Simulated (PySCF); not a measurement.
## Rn⁺ (radon, charge +1): UHF calculation

Configuration: [Xe] 4f14 5d10 6s1 6p5 7s1, high-spin 4P determinant (an excited configuration). Calculation: PySCF 2.14, in aug-cc-pVTZ-DK3; scalar relativity by spin-free X2C-1e.

```json
{
  "Total energy": "-23551.791903 hartree",
  "One-electron energy": "-32084.2416 hartree",
  "Hartree (Coulomb) energy": "8956.1827 hartree",
  "Exchange energy": "-423.7330 hartree",
  "⟨S²⟩": "3.7604",
  "⟨L²⟩": "2.509",
  "Sum of ⟨r⟩": "51.11 bohr",
  "Sum of ⟨r²⟩": "80.95 bohr²",
  "Traceless quadrupole moment −½Σ⟨3z² − r²⟩ along its main axis": "-2.41 e·bohr²",
  "Langevin diamagnetic susceptibility": "-64.1 ×10⁻⁶ cm³/mol"
}
```

| shell | electrons | mean orbital energy (eV) | spread (eV) | rms radius, mean of both spins (bohr) |
| --- | --- | --- | --- | --- |
| 1s α | 1 | -98932.8 | 0 | 0.0169 |
| 1s β | 1 | -98932.6 | 0 | 0.0169 |
| 2s α | 1 | -18194.6 | 0 | 0.0683 |
| 2s β | 1 | -18194.4 | 0 | 0.0683 |
| 2p α | 3 | -15529.0 | 0.066 | 0.0635 |
| 2p β | 3 | -15528.9 | 0.034 | 0.0635 |
| 3s α | 1 | -4552.1 | 0 | 0.174 |
| 3s β | 1 | -4551.9 | 0 | 0.174 |
| 3p α | 3 | -3783.7 | 0.142 | 0.178 |
| 3p β | 3 | -3783.6 | 0.023 | 0.178 |
| 3d α | 5 | -3000.3 | 0.128 | 0.163 |
| 3d β | 5 | -3000.2 | 0.096 | 0.163 |
| 4s α | 1 | -1139.5 | 0 | 0.379 |
| 4s β | 1 | -1139.0 | 0 | 0.379 |
| 4p α | 3 | -882.42 | 0.299 | 0.404 |
| 4p β | 3 | -882.14 | 0.100 | 0.404 |
| 4d α | 5 | -584.15 | 0.305 | 0.427 |
| 4d β | 5 | -584.00 | 0.238 | 0.427 |
| 4f α | 7 | -262.21 | 0.330 | 0.442 |
| 4f β | 7 | -262.10 | 0.281 | 0.442 |
| 5s α | 1 | -244.65 | 0 | 0.821 |
| 5s β | 1 | -243.55 | 0 | 0.821 |
| 5p α | 3 | -166.46 | 0.655 | 0.922 |
| 5p β | 3 | -165.81 | 0.105 | 0.922 |
| 5d α | 5 | -72.484 | 0.804 | 1.14 |
| 5d β | 5 | -71.664 | 0.392 | 1.14 |
| 6s α | 1 | -44.535 | 0 | 1.94 |
| 6p α | 3 | -25.182 | 1.479 | 2.41 |
| 6p β | 2 | -21.151 | 0 | 2.41 |
| 7s α | 1 | -9.163 | 0 | 4.71 |

Spin-orbit coupling, absent here, splits the open shell strongly. The outer electron is Rydberg-like, and this basis confines it to a smaller radius and binds it less than a complete one would.

Densities and radii are taken from the X2C orbitals without a picture-change correction, which distorts them close to the nucleus.

Spin-orbit constants ζ (cm⁻¹) from the X2C one-electron operator on these orbitals: bare nucleus, nucleus screened by l(l+1)(2l+1)/3 electrons, and screened by the Breit-Pauli mean field of the electrons.

```
shell      bare  screened nucleus  mean field
   2p  13470000          13160000         n/a
   3p   3082000           3010000         n/a
   3d    468200            413700         n/a
   4p    771700            753800         n/a
   4d    106100             93780         n/a
   4f     23590             15910         n/a
   5p    152900            149400         n/a
   5d     15610             13800         n/a
   6p     20630             20150         n/a
```

To first order the Landé constant is A = -6716 cm⁻¹, so the lowest level has J = 5/2 and lies 1.25 eV below the centre of the term. This holds in LS coupling only.
